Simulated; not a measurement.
Calculated with an electronic-structure code (gas phase, PBE0-D4/def2-TZVP geometries, no zero-point term in ΔE). CBS: MP2 limit from def2 TZ/QZ plus the TZ coupled-cluster correction, frozen cores. Functionals use def2-TZVPP. HSE06 is defined as in plane-wave codes. For Ge outer-core shells are correlated without core-valence functions, which leaves a few kJ/mol of doubt a bond. Scalar relativity is left out up to krypton. One conformer a species, not always the lowest.

Consider the substitution at a C–Si bond: `CBN[SiH2]C` + `[OH][Ge]([F])([F])[F]` → `C[O][Ge]([F])([F])[F]` + `CBN[SiH3]`.

`CBN[SiH2]C`:

Z-matrix (Å, degrees):
```
C
B 1 1.569
H 1 1.096 2 109.5
H 1 1.095 2 110.2 3 115.4
H 1 1.093 2 115.7 3 -122.0
N 2 1.406 1 122.9 3 116.4
H 2 1.204 1 119.6 3 -63.2
Si 6 1.748 2 128.1 1 -0.3
H 6 1.009 2 116.2 1 -179.8
C 8 1.864 6 112.4 2 -70.2
H 8 1.489 6 106.0 2 169.4
H 8 1.487 6 109.9 2 52.1
H 10 1.092 8 110.9 6 60.5
H 10 1.093 8 110.6 6 -179.6
H 10 1.093 8 110.8 6 -59.5
```

`[OH][Ge]([F])([F])[F]`:

Cartesian coordinates in Å:
```
O -1.053 -0.160 -0.910
Ge 0.209 -0.120 0.270
F 0.168 -1.579 1.132
F 1.754 0.052 -0.425
F 0.036 1.166 1.373
H -1.115 0.640 -1.440
```

`C[O][Ge]([F])([F])[F]`:

Cartesian coordinates in Å:
```
C 0.117 1.232 -0.713
O 0.650 -0.082 -0.572
Ge -0.013 -1.173 0.587
F 0.110 -0.588 2.184
F 0.826 -2.643 0.491
F -1.670 -1.480 0.322
H 0.690 1.717 -1.503
H 0.227 1.809 0.209
H -0.937 1.207 -1.004
```

`CBN[SiH3]`:

Cartesian coordinates in Å:
```
C -0.866 1.193 -0.797
B -0.595 -0.338 -0.996
N 0.209 -1.083 -0.114
Si 1.032 -0.503 1.309
H -0.528 1.747 -1.680
H -0.397 1.647 0.080
H -1.944 1.376 -0.733
H -1.082 -0.919 -1.931
H 0.327 -2.063 -0.324
H 2.019 0.557 0.975
H 1.745 -1.662 1.905
H 0.077 0.048 2.305
```

```json
{"level": "BLYP-D4", "ΔE (kcal/mol)": "22.4", "difference from CCSD(T)/CBS": "-2.4"}
{"level": "CAM-B3LYP-D4", "ΔE (kcal/mol)": "23.1", "difference from CCSD(T)/CBS": "-1.7"}
{"level": "ωB97X-V", "ΔE (kcal/mol)": "23.3", "difference from CCSD(T)/CBS": "-1.5"}
{"level": "ωB97M-V", "ΔE (kcal/mol)": "24.8", "difference from CCSD(T)/CBS": "0.0"}
{"level": "PBE", "ΔE (kcal/mol)": "24.0", "difference from CCSD(T)/CBS": "-0.8"}
{"level": "r2SCAN0", "ΔE (kcal/mol)": "25.2", "difference from CCSD(T)/CBS": "0.4"}
{"level": "HSE06", "ΔE (kcal/mol)": "24.6", "difference from CCSD(T)/CBS": "-0.2"}
{"level": "CAM-B3LYP", "ΔE (kcal/mol)": "22.7", "difference from CCSD(T)/CBS": "-2.1"}
{"level": "MP2/def2-SVP", "ΔE (kcal/mol)": "21.7", "difference from CCSD(T)/CBS": "-3.1"}
{"level": "CCSD/def2-SVP", "ΔE (kcal/mol)": "19.6", "difference from CCSD(T)/CBS": "-5.2"}
{"level": "SCS-MP2/def2-TZVPP", "ΔE (kcal/mol)": "23.7", "difference from CCSD(T)/CBS": "-1.1"}
{"level": "CCSD/def2-TZVPP", "ΔE (kcal/mol)": "23.8", "difference from CCSD(T)/CBS": "-1.0"}
{"level": "CCSD(T)/def2-TZVPP", "ΔE (kcal/mol)": "24.1", "difference from CCSD(T)/CBS": "-0.7"}
{"level": "MP2/def2-QZVPP", "ΔE (kcal/mol)": "26.2", "difference from CCSD(T)/CBS": "1.4"}
{"level": "HF/CBS(def2)", "ΔE (kcal/mol)": "20.5", "difference from CCSD(T)/CBS": "-4.3"}
{"level": "MP2/CBS(def2)", "ΔE (kcal/mol)": "26.6", "difference from CCSD(T)/CBS": "1.8"}
{"level": "CCSD(T)/CBS", "ΔE (kcal/mol)": "24.8", "difference from CCSD(T)/CBS": "0"}
```

Largest T1 diagnostic among the species: 0.012.

From BLYP to BHLYP (50 % exact exchange), in def2-TZVPP and without D4, ΔE moves by +0.8 kcal/mol. At CCSD(T), def2-SVP lies −5.2 kcal/mol from the extrapolated value and def2-TZVPP −0.7 kcal/mol. In def2-TZVPP, CCSD(T) changes the Hartree–Fock value by +3.5 kcal/mol (the triples alone add +0.3 kcal/mol) and MP2 changes it by +5.2 kcal/mol.

CCSD(T)/CBS has its own doubt, a few kJ/mol and more with outer-core shells, so smaller differences from it don't rank the levels.

Wall times of runs on species here (6 to 15 atoms): BLYP-D4/def2-TZVPP single point (4 runs), 1.4 to 12 s each on 2 to 4 threads; CAM-B3LYP-D4/def2-TZVPP single point (4 runs), 2.1 to 15 s each on 2 to 4 threads; CCSD(T)/def2-SVP single point (4 runs), 4 to 39 s each on 2 to 4 threads; wB97M-V/def2-TZVPP single point (4 runs), 6.5 to 34 s each on 2 to 4 threads; PBE0-D4/def2-TZVP relaxation (4 runs), 19 s to 2.1 min each on 2 to 4 threads, plus one NVIDIA H100 GPU for one of the runs; CCSD(T)/def2-TZVPP single point (4 runs), 71 s to 13 min each on 2 to 4 threads, plus one NVIDIA H100 GPU for one of the runs. They ran on Arm Neoverse V1 or Arm Neoverse V2 (where recorded). Some hosts and some GPUs were shared with other jobs. The program was a development build.
